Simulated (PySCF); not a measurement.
# Spin–spin coupling constants

Geometry (Å), atoms numbered from 1 in this order:
```xyz
13

Cu   -0.019    0.003   -2.877
N    -0.001   -0.003   -0.930
C     0.787   -0.849   -0.253
C     0.826   -0.885    1.136
C     0.015   -0.008    1.852
C    -0.804    0.871    1.149
C    -0.782    0.840   -0.241
H     1.407   -1.520   -0.854
H     1.485   -1.593    1.642
H     0.022   -0.010    2.944
H    -1.457    1.577    1.665
H    -1.409    1.512   -0.832
H    -0.040    0.013   -4.380
```

Method: PBE/pcJ-1 (pcSseg-1 on Cu) (spin–dipole term only in couplings to heteroatoms)//PBE0-D3(BJ)/def2-SVP, PySCF; isolated molecule, single conformer, non-relativistic. Couplings are averaged over pairs made equivalent by symmetry, fast rotation or ring inversion, so a value needn't be that of the named pair in this geometry, while other rotamers aren't included; one pair stands for each set, and the list holds those of at least 1.5 Hz over up to four bonds.

Isotopes: $^{13}$C, $^{1}$H, $^{15}$N.

```csv
pair,bonds,J (Hz)
"N2, C3",1,-2.8
"C3, C4",1,53.9
"C3, H8",1,178.1
"C4, C5",1,?
"C4, H9",1,160.4
"C5, H10",1,?
"N2, C4",2,2.0
"N2, H8",2,-8.4
"N2, H13",2,?
"C3, C7",2,-3.3
"C3, H9",2,4.8
"C4, H8",2,?
"C4, H10",2,?
"N2, C5",3,-4.2
"N2, H9",3,-2.2
"C3, C6",3,11.1
"C3, H10",3,6.6
"C3, H12",3,10.2
"C3, H13",3,-1.8
"C4, H11",3,6.8
"C5, H8",3,6.5
"H8, H9",3,?
"H9, H10",3,?
"H8, H10",4,?
```

Q: Estimate the withheld couplings, with signs.

A: 
- $^{1}J$(C4,C5) = 52.4 Hz (bond length 1.393 Å)
- $^{1}J$(C5,H10) = 158.0 Hz (bond length 1.092 Å)
- $^{2}J$(N2,H13) = -22.8 Hz (angle at Cu1 180°)
- $^{2}J$(C4,H8) = 7.6 Hz (angle at C3 121°)
- $^{2}J$(C4,H10) = 1.7 Hz (angle at C5 121°)
- $^{3}J$(H8,H9) = 5.7 Hz (dihedral angle 0°)
- $^{3}J$(H9,H10) = 7.9 Hz (dihedral angle 0°)
- $^{4}J$(H8,H10) = 1.7 Hz

The PBE/pcJ-1 Cu:pcSseg-1 indirect spin-spin coupling run behind this (13 atoms in its input) needed 65 s of wall time on one thread of Arm Neoverse V1, with a peak memory of 1.3 GiB. The host was shared with other jobs, which can slow a run.
